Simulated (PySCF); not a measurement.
An EPR job, as run on `COC/C(C)=C\[C]=O` [radical].

The calculation used UKS B3LYP, pcH-1 on C H O, non-relativistic, mean-field spin-orbit, GIAO (PySCF 2.14.0).

Input of the driver that calls PySCF (job settings, then Cartesian coordinates in Å):

```
{"job": {"kind": "epr", "basis": "pcH-1"}, "charge": 0, "multiplicity": 2}
C      2.1134    -0.2578     0.2412
O      1.3057    -1.1581    -0.4723
C      0.1514    -0.5582    -1.0436
C     -0.8332    -0.0680    -0.0270
C     -1.5149    -1.0886     0.8158
C     -1.0598     1.3014     0.1504
C     -0.4952     2.3002    -0.5126
O     -0.0132     3.2095    -1.0690
H      2.9891    -0.8179     0.5631
H      2.4294     0.5800    -0.3932
H      1.5943     0.1436     1.1196
H      0.4528     0.2676    -1.7077
H     -0.2880    -1.3600    -1.6476
H     -0.7878    -1.8195     1.1717
H     -2.2595    -1.6382     0.2327
H     -2.0143    -0.6373     1.6695
H     -1.7772     1.6134     0.8989
```

The self-consistent field part of the output:

```
UKS, coarse grid
  cycle   1  E = -384.27212676  |g| = 6.60e-01
  cycle   2  E = -383.79115016  |g| = 1.33e+00
  cycle   3  E = -384.42512731  |g| = 1.96e-01
  cycle   4  E = -384.43863671  |g| = 9.90e-02
  cycle   5  E = -384.44262503  |g| = 2.70e-02
  cycle   6  E = -384.44297443  |g| = 5.74e-03
  cycle   7  E = -384.44300083  |g| = 2.84e-03
  cycle   8  E = -384.44300670  |g| = 1.33e-03
  cycle   9  E = -384.44300799  |g| = 3.49e-04
UKS, final grid
  cycle   1  E = -384.44302866  |g| = 5.01e-04
  cycle   2  E = -384.44302837  |g| = 9.87e-04
  cycle   3  E = -384.44302876  |g| = 1.66e-04
  cycle   4  E = -384.44302877  |g| = 2.99e-05
  cycle   5  E = -384.44302878  |g| = 2.32e-05
E = -384.44302878 Eh   <S^2> = 0.7629 (exact 0.7500)
```

Question: What follows in the output?

Answer: 
```
g shifts (ppm)      1          2          3
  rmc          -189       -189       -189
  gc             54          0         37
  oz_so       -4404        -52       1506
  total       -4539       -241       1353
hyperfine (MHz)  atom isotope    a_iso     a_fc   dipolar eigenvalues
    0   13C      -0.50      -0.50     -0.81      0.06      0.75
    1   17O     -24.03     -24.03    -11.59      5.54      6.05
    2   13C     -21.84     -21.84     -1.24     -0.39      1.63
    3   13C      69.46      69.46    -62.19    -61.00    123.19
    4   13C     -25.98     -25.98     -1.61      0.38      1.23
    5   13C     -40.96     -40.96    -13.83      3.85      9.99
    6   13C      19.93      19.93    -28.71    -26.24     54.95
    7   17O     -12.76     -12.76    -52.85     25.47     27.38
    8    1H       0.14       0.14     -1.34     -0.81      2.15
    9    1H      -0.27      -0.27     -2.03     -0.67      2.70
   10    1H      -0.96      -0.96     -3.36     -2.79      6.14
   11    1H       1.01       1.01     -3.96     -2.45      6.41
   12    1H      39.67      39.67     -4.24     -2.73      6.97
   13    1H      60.32      60.32     -3.73     -3.13      6.86
   14    1H      92.06      92.06     -3.88     -2.97      6.85
   15    1H       5.60       5.60     -3.46     -2.75      6.20
   16    1H       3.80       3.80     -4.51      1.39      3.12
```

Atoms in this output count from 0. The g shifts stand along the tensor's principal axes 1 to 3: rmc is the relativistic mass correction, gc the gauge correction, oz_so the orbital-Zeeman/spin–orbit term. a_fc is the Fermi-contact part of a_iso, which also holds a spin–orbit part where one was computed. The run used 290 basis functions and 14 SCF iterations in all.

The run took 76 s of wall time (grids of density and orbitals included) on one thread, Arm Neoverse V1 (aarch64) (shared host), and the process peaked at 1.1 GiB of memory.

Question: Where does the spin sit (Mulliken spin populations, atoms from 0)?

Answer: 3 C +0.74, 6 C +0.28, 5 C -0.14, 7 O +0.12, 4 C -0.06, 2 C -0.04, 14 H +0.04, 1 O +0.03. Over all atoms they add up to 1.

Geometry: GFN2-xTB, one conformer, isolated molecule.
Labels such as C1 count atoms from 1, the log's own numbers from 0.
